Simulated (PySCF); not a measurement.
Someone meant to run PySCF with WB97X/6-31G on C5H8O, charge +1, doublet, geometry from GFN2-xTB (a state made from the parent by changing its charge; the spin is typed, not shown lowest).

PySCF was given this input:
```python
from pyscf import gto, scf, dft

mol = gto.M(
    atom='''
O     0.74828079    1.76165852   -0.87055022
C     0.35903795    0.82035674   -0.28073641
C     1.15403302   -0.42700155    0.10013699
C     0.14111989   -1.54273494    0.22540231
C    -1.23220723   -0.89919179    0.35850748
C    -1.03876203    0.59993036    0.29293917
H     1.97302335   -0.63175095   -0.59064343
H     1.59368435   -0.13424462    1.06248479
H     0.39423810   -2.19185854    1.07437979
H     0.16505890   -2.21222786   -0.63982249
H    -1.74254209   -1.17431508    1.29140036
H    -1.90037894   -1.25870733   -0.42949521
H    -1.81040530    1.13337413   -0.26385032
H    -0.95825419    1.06830919    1.28245125
''',
    basis='6-31g',
    charge=1,
    spin=1,
    verbose=3,
)

mf = dft.UKS(mol)
mf.xc = 'wb97x'
mf.max_cycles = 200
mf.conv_tol = 1e-2
mf.kernel()
```

What the program printed (banner, timings and long lists left out):

```
<class 'pyscf.dft.uks.UKS'> does not have attributes  max_cycles

converged SCF energy = -270.076287061485  <S^2> = 0.75535478  2S+1 = 2.0053476
```

Question: Diagnose this run.

Answer: mf.max_cycles is no attribute (max_cycle is), and conv_tol is loose. The run ends without an error, but with the wrong result: -270.07629 Eh against -270.07808 Eh for the correct input (1.13 kcal/mol). Mend: drop both lines.
```diff
 mf.xc = 'wb97x'
-mf.max_cycles = 200
-mf.conv_tol = 1e-2
 mf.kernel()
```
